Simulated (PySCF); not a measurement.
TDDFT excited states: C8H9FO

C8H9FO.
Numbering: `[CH:1]#[C:2]/[C:3](=[CH:4]/[CH2:5][F:6])[O:7][C:8](=[CH2:9])[CH3:10]` (hydrogens: H11 on C1; H12 on C4; H13, H14 on C5; H15, H16 on C9; H17, H18, H19 on C10)

Computed with TDDFT CAM-B3LYP/def2-SVPD, vertical, gas phase, core orbitals frozen in the response (PySCF). Geometry: PBE0-D3(BJ)/def2-SVP, one conformer, isolated molecule. Torsions of this conformer, `[CH:1]#[C:2]/[C:3](=[CH:4]/[CH2:5][F:6])[O:7][C:8](=[CH2:9])[CH3:10]`: C3–C4–C5–F6 138°, C2–C3–O7–C8 61°, C3–O7–C8–C9 19°.

```
state  E (eV)  E (kJ/mol)  λ (nm)       f     main configurations (H = HOMO, L = LUMO)
   S1    5.34         515   232.2   0.049                       H→L (79%), H-1→L (17%)
   S2    5.55         536   223.3   0.306                       H-1→L (66%), H→L (14%)
   S3    5.72         552   216.8   0.034                                  H-2→L (77%)
   S4    5.96         575   207.9  0.0018  H-1→L+3 (23%), H-1→L+2 (21%), H-1→L+1 (13%)
   S5    6.61         638   187.6   0.015                                  H→L+1 (81%)
   S6    6.87         663   180.6   0.154                                  H→L+2 (84%)
   S7    6.96         671   178.2   0.019     H-1→L+1 (45%), H-1→L+3 (11%), H→L+4 (9%)
   S8    7.07         682   175.4   0.132                                  H-3→L (40%)
   S9    7.15         690   173.4   0.051                     H→L+3 (68%), H→L+4 (10%)
  S10    7.33         707   169.2   0.033     H-1→L+2 (53%), H-1→L+3 (26%), H-3→L (9%)
```

Triplets (Tamm–Dancoff): T1 3.39 eV, H-1→L (64%), H→L (28%); T2 4.30 eV, H→L+2 (46%), H-1→L+2 (11%), H→L (8%); T3 5.03 eV, H→L (36%), H-1→L (16%), H-3→L (16%); T4 5.26 eV, H-2→L (54%), H-1→L+3 (9%).

The lowest singlet comes at 232 nm (515 kJ/mol) in the ultraviolet; it is of moderate strength; its leading configuration is HOMO→LUMO (79%). The most intense listed level is S2 at 5.55 eV (223 nm, f = 0.306), 0.21 eV above S1. Löwdin shares by element: HOMO carbon 58% or more, oxygen 17% (atoms not listed hold the other 24%); LUMO carbon 72% or more (atoms not listed hold the other 28%). The listed states span 1.99 eV, and the widest gap between neighbours is 0.65 eV (S4 to S5). Weighted by f, the mean energy of these states is 6.28 eV. Orbital energies (eV): HOMO-3 -10.76, HOMO-2 -9.88, HOMO-1 -8.48, HOMO -8.28, LUMO -0.09, LUMO+1 1.17, LUMO+2 1.53. The vertical ionisation energy (ΔSCF) is 8.91 eV, 1.58 eV above S10. Singlets were solved by full linear response, triplets in the Tamm–Dancoff approximation.

The TDDFT CAM-B3LYP/def2-SVPD run behind this (19 atoms in its input) took 13 min (wall time) on one thread of Arm Neoverse N1, with a peak memory of 1.3 GiB. The host was shared, so the time is rough.
